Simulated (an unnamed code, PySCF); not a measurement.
Another site gives an ion 66918.32 eV lower (`O[SiH2]Br`) at the level CAM-B3LYP-D3(BJ)/def2-TZVPD (PySCF).

Cartesian coordinates (Å):
```xyz
10

O     -1.0243     0.3317     1.6196
C     -0.5220    -0.7220     0.7802
Si     0.5086     0.0252    -0.6025
O      1.7383     0.9094     0.0354
H     -1.7253     0.7975     1.1547
H      0.1000    -1.3450     1.4246
H     -1.3337    -1.3608     0.4163
H      1.1263    -1.0035    -1.4628
H     -0.3986     0.8810    -1.4095
H      1.5308     1.4865     0.7745
```
Charge 0, spin multiplicity 1.

Level of theory: frozen-core CCSD(T)/def2-TZVPD // CAM-B3LYP-D3(BJ)/def2-TZVPD (unnamed code).

```
Item                            Value
----------------------  -------------
HF energy               -480.14800 Ha
MP2 correlation energy    -0.77006 Ha
```

Problem. Estimate the CCSD correlation energy, the (T) correction, the total energy and the T1 diagnostic.

Solution. 
* **CCSD correlation energy**: -0.80442 Ha
* **(T) correction**: -0.02853 Ha
* **CCSD(T) total energy**: -480.98095 Ha
* **T1 diagnostic**: 0.012
